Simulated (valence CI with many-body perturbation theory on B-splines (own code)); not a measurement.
Missing levels of Mt28+

Method: relativistic CI+MBPT: three valence electrons over a frozen Dirac-Fock core [Xe] 4f14 5d10, a basis of 8 s, 8 p, 9 d, 9 f, 6 g, 3 h, 2 i functions for each j, with the one-electron correlation potential Σ1 (screened to all orders), the two-electron term Σ2, the three-electron term Σ3, Breit, model QED; selected single and double excitations, second order for the rest, scaled by the run's own slope (own B-spline code, finite nucleus).

The last digits are not significant, and no measured levels were compared; by estimate large intervals hold to a few tenths of a per cent, small ones and those within an open d or f shell to about a per cent. Core correlation moves these levels by up to 13000 cm⁻¹, and in measured spectra 5 to 20 % of such shifts remained as error; rates that hang on mixing are uncertain with them. The start configuration was taken from a lighter ion of the sequence.

| Level | E (eV) |
| --- | --- |
| (5f5/2^3) J=9/2 | 0.000 |
| (5f5/2^3) J=3/2 | ? |
| (5f5/2^3) J=5/2 | 4.988 |
| (5f5/2^2 6s) J=7/2 | 5.948 |
| (5f5/2^2 5f7/2) J=11/2 [a] | ? |
| (5f5/2^2 6s) J=9/2 | 7.059 |
| (5f5/2^2 6s) J=3/2 | 7.869 |
| (5f5/2^2 5f7/2) J=9/2 [a] | 7.907 |
| (5f5/2^2 6s) J=5/2 | 8.708 |
| (5f5/2^2 5f7/2) J=13/2 | ? |
| (5f5/2^2 5f7/2) J=5/2 [a] | 8.922 |
| (5f5/2^2 5f7/2) J=3/2 [a] | 8.975 |
| (5f5/2^2 5f7/2) J=7/2 [a] | ? |
| (5f5/2^2 5f7/2) J=7/2 [b] | ? |
| (5f5/2^2 5f7/2) J=15/2 | 10.514 |
| (5f5/2^2 5f7/2) J=5/2 [b] | 11.469 |
| (5f5/2^2 5f7/2) J=1/2 | 11.496 |
| (5f5/2^2 5f7/2) J=3/2 [b] | 11.522 |
| (5f5/2^2 5f7/2) J=11/2 [b] | 11.702 |
| (5f5/2^2 5f7/2) J=9/2 [b] | ? |

Levels are named by their leading jj configuration (3d3/2^4 stands for four electrons in 3d with j = 3/2), which in mixed levels can hold well under half, so a name can repeat and another be missing. Letters in brackets count levels of one name in rising energy.

Task: The levels stand in rising order. What does the calculation give for the missing energies?

Result: (5f5/2^3) J=3/2 3.054; (5f5/2^2 5f7/2) J=11/2 [a] 6.150; (5f5/2^2 5f7/2) J=13/2 8.903; (5f5/2^2 5f7/2) J=7/2 [a] 9.205; (5f5/2^2 5f7/2) J=7/2 [b] 10.426; (5f5/2^2 5f7/2) J=9/2 [b] 12.569.

Time and hardware: the calculation behind this took 2.5 min of wall time on one thread of Intel Xeon at 2.3 GHz. The host was shared with other jobs, which can slow a run.
